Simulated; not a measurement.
Br III, configuration [Ar] 3d10 4s2 4p3.

Calculated with a radial shooting solver on a logarithmic mesh with Libxc functionals: scalar-relativistic Kohn-Sham, BLYP, spin-unpolarised, spherical densities, point nucleus.

Energy parts (hartree):
total: -2605.56339
kinetic: 2662.13323
electron-nucleus: -6253.91335
Hartree: 1078.04427
exchange-correlation: -91.82754

Orbitals (lengths in bohr, moments of r in powers of bohr; r(max) is where P^2 peaks):
orbital  occ.  eigenvalue (hartree)   r(max)   <1/r>     <r^2>
1s          2             -490.4484  0.02791   35.66  0.002461
2s          2             -64.59286   0.1592   7.897   0.04236
2p          6             -57.08706   0.1274   7.730   0.03349
3s          2              -9.62146   0.4839   2.594    0.3499
3p          6              -7.25213   0.4809   2.442    0.3727
3d         10              -3.33100   0.4303   2.155    0.4301
4s          2              -1.53375    1.385  0.8374     2.867
4p          3              -1.03253    1.577  0.7072     3.959

The highest occupied level is 4p at -28.097 eV. Summed over all electrons, <r^2> = 25.14 bohr^2, which gives a Langevin (diamagnetic) susceptibility term of -19.9 x 10^-6 cm^3/mol. The density falls to 0.001 e/bohr^3 at r = 3.56 bohr.

Run time: the run behind this took 0.1 s of wall time on one thread of AMD EPYC 7R43. The host was shared, so the time is rough.
